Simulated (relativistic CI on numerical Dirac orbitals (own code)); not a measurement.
# Cf XXVI: what numerical and physical settings do to a radial Dirac CI calculation

Reference input:

```
atom Cf  Z=98  charge=25  electrons=73
nucleus A=251  rms_radius_fm=5.8435
hamiltonian dirac-coulomb  breit=on  qed=on  c_scale=1
orbitals kli  potential=per-configuration
slater_scale 1
correlation none
mixing on
grid step=0.0125 r_max=7.7
scf mixing=0.4 start=green max_iterations=150 tolerance=2e-08 node_fill=0.05
configurations
  [Xe] 4f14 5d5
  [Kr] 4d10 4f14 5s2 5p5 5d6
  [Kr] 4d10 4f14 5s2 5p4 5d7
end
```

Computed lowest total energy -32744.31232 Ha, first excitation 100713.4 cm⁻¹, 36 SCF steps. Runs with settings changed; * marks those that are bad on purpose:

```csv
Changed,Outcome,Lowest level,ΔE (Ha),First excitation (cm⁻¹),SCF steps,Message
"end of the grid at 3.85 bohr, QED terms off",converged,5p6 5d5 4P_5/2,-33.9,100443.5,36,
SCF mixing 0.9,converged,5p6 5d5 4P_5/2,3.49e-09,100713.4,26,
"Breit term off, node fill of the KLI weights 0.5, SCF tolerance 1e-05",converged,5p6 5d5 4P_5/2,-47.3,103729.9,30,
Slater scale 0.5,converged,5p6 5d5 2D_5/2,0.0731,113532.0,36,
node fill of the KLI weights 50 *,converged,5p6 5d5 4P_5/2,1.23,105357.2,36,
configuration list: overfill *,refused,,,,0,configuration [Kr] 4d10 4f14 5s2 5d11: a shell holds more than 4l+2 electrons
```
